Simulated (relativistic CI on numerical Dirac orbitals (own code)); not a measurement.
Calculated at this level of theory: Dirac-Coulomb-Breit CI, orbitals from a KLI potential per configuration, QED by a radiative potential, unscaled Slater integrals (own radial code, finite nucleus).

Configuration list (outside the closed core [Ar] 3d10): 4s2.4p6.4d10.4f11, 4s2.4p6.4d9.4f12, 4s2.4p6.4d10.4f10.5s, 4s2.4p6.4d8.4f13, 4s2.4p6.4d10.4f9.5s2, 4s2.4p6.4d10.4f10.5p, 4s2.4p5.4d10.4f12, 4s2.4p6.4d10.4f9.5s.5p, 4s2.4p6.4d10.4f10.5d, 4s2.4p6.4d10.4f9.5p2, 4s2.4p6.4d9.4f11.5s, 4s2.4p6.4d9.4f10.5s2, 4s.4p6.4d10.4f12, 4s2.4p4.4d10.4f13, 4s2.4p6.4d10.4f10.6s, 4s2.4p5.4d9.4f13, 4p6.4d10.4f13, 4s.4p6.4d9.4f13, 4s.4p6.4d10.4f11.5s, 4s.4p5.4d10.4f13, 4p6.4d10.4f12.5s. Levels of other configurations are missing.

At this charge energies of transitions that change n are usually good to better than 1 %, and those within a shell (Δn = 0) to a few per cent. Terms inside the open d or f shell come out 10 to 20 % too wide with unscaled integrals.

Outline of the computed level scheme of Bk XLI. Lowest level of each configuration: 4s2.4p6.4d10.4f11 4I°_15/2 at 0.000 eV; 4s2.4p6.4d10.4f10.5s 6I_17/2 at 277.515 eV.

LS names give the leading component of a level, which can be under half, so a name can repeat, a term be missing and a line seem to break the LS rules.

Cost: the run behind this needed 18 s of wall time on one thread (processor not recorded).
